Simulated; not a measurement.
Gas-phase electronic energies from the program, PBE0-D4/def2-TZVP geometries. CCSD(T)/CBS is the MP2 limit (def2-TZVPP, def2-QZVPP) plus CCSD(T) − MP2 in def2-TZVPP, frozen cores. This one scheme is used for every species. Functionals use def2-TZVPP. For Ga outer-core shells are correlated without core-valence functions, which leaves a few kJ/mol of doubt a bond. Scalar relativity is left out up to krypton. One conformer a species, not always the lowest.

Consider the formal exchange of groups at a C–O bond: `O[CH2][Ga]([OH])[F]` + SiH₄ → `[OH][Ga]([F])[CH2][SiH3]` + H₂O.

(1) Is it downhill or uphill in electronic energy at CCSD(T)/CBS, and by how much? (Estimate.)

(2) What do these levels give: r2SCAN-D4, B2PLYP, r2SCAN, PBE0, MP2/def2-QZVPP, HF/CBS(def2)? (Best estimate.)

Largest T1 diagnostic among the species: 0.014.

## Answers

(1) The program gave: Downhill: ΔE = -31.4 kcal/mol.

(2) The calculation gave: r2SCAN-D4 -28.2, B2PLYP -27.8, r2SCAN -27.9, PBE0 -27.9, MP2/def2-QZVPP -33.2, HF/CBS(def2) -27.4 kcal/mol.

In def2-TZVPP, CCSD(T) changes the Hartree–Fock value by −2.8 kcal/mol (the triples alone add −0.2 kcal/mol) and MP2 changes it by −5.1 kcal/mol. From PBE to PBE0 (25 % exact exchange), in def2-TZVPP and without D4, ΔE moves by −2.2 kcal/mol. The D4 term adds −1.6 kcal/mol with B3LYP and −0.9 kcal/mol with PBE0; it sums over pairs of atoms, weighted by their polarisabilities, and B3LYP, whose exchange is more repulsive, gets the larger term.

B3LYP here is the variant with VWN-RPA as its local correlation; programs differ in this.

Wall-clock times of runs on species here (3 to 11 atoms): PBE0-D4/def2-TZVPP single point (4 runs), 0.2 to 3.9 s each on 2 to 4 threads; PBE0-D4/def2-TZVP vibrational analysis (2 runs), 0.8 to 9 s each on 2 threads; PBE0-D4/def2-TZVP relaxation (4 runs), 0.8 to 94 s each on 2 to 4 threads; CCSD(T)/def2-TZVPP single point (4 runs), 0.3 s to 5.1 min each on 2 to 4 threads. The processor was Arm Neoverse V2 (where recorded). Some hosts were shared, so the times are rough. The program was a development build.
